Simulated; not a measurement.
The numbers below are computed, except where a source is named.
Neutral thorium, configuration [Rn] 6d2 7s1 7d1 (not the ground configuration).

Level of theory: scalar-relativistic Kohn-Sham, PBE, spin-unpolarised, spherical densities, point nucleus (a radial shooting solver on a logarithmic mesh with Libxc functionals).

Energy parts (hartree):
| part | energy |
|---|---|
| total | -26447.4155 |
| kinetic | 30865.8991 |
| electron-nucleus | -66722.9691 |
| Hartree | 9862.9807 |
| exchange-correlation | -453.3262 |

Orbitals (lengths in bohr, moments of r in powers of bohr):
orbital	occ.	eigenvalue (hartree)	<r^2>
1s	2	-4044.898	0.0002779
2s	2	-750.1523	0.004166
2p	6	-627.4364	0.003689
3s	2	-188.1056	0.02669
3p	6	-153.8611	0.02843
3d	10	-123.2377	0.02364
4s	2	-47.38995	0.1240
4p	6	-36.19949	0.1442
4d	10	-24.62343	0.1581
4f	14	-12.23009	0.1610
5s	2	-10.53439	0.5430
5p	6	-7.12759	0.6909
5d	10	-3.46446	0.9791
6s	2	-1.80992	2.626
6p	6	-0.98063	3.938
7s	1	-0.25244	16.39
6d	2	-0.22156	9.987
7p	0	-0.11229	32.58
7d	1	-0.02656	146.0

The highest occupied level is 7d at -0.723 eV. The configuration is held as typed, so some empty levels lie below it. The density falls to 0.001 e/bohr^3 at r = 4.97 bohr. Summed over all electrons, <r^2> = 231.7 bohr^2, which gives a Langevin (diamagnetic) susceptibility term of -184 x 10^-6 cm^3/mol.

Run on one thread of a shared host, so times are rough (Arm Neoverse N1): 0.28 s of CPU time, 0.28 s wall, 15 iterations on 2728 mesh points.
